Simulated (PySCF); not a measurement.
**Correlation energy of At (astatine, neutral)**

[Xe] 4f14 5d10 6s2 6p4 6d1, one real determinant (an excited configuration). Calculation: PySCF 2.14, in aug-cc-pVTZ-PP with ECP60MDF (6s5p4d2f, 55 functions); scalar relativity through the core potential. Frozen: 5s2 5p6 5d10; 7 electrons correlated.

```json
{"level": "CCSD", "correlation energy (mhartree)": "-100.05"}
{"level": "(T)", "correlation energy (mhartree)": "-3.53"}
{"level": "CCSD(T)", "correlation energy (mhartree)": "-103.58"}
```

Diagnostics: T1 = 0.0078, D1 = 0.0181, largest double amplitude 0.091.

Is a single reference adequate?

Mostly. T1 lies below 0.03, but a double amplitude of this size points to a near-degeneracy that CCSD handles and MP2 describes poorly.

The reference is one real determinant that mixes LS terms of this configuration.

Spin-orbit coupling is strong in this species, so the high-spin LS determinant is a model state.
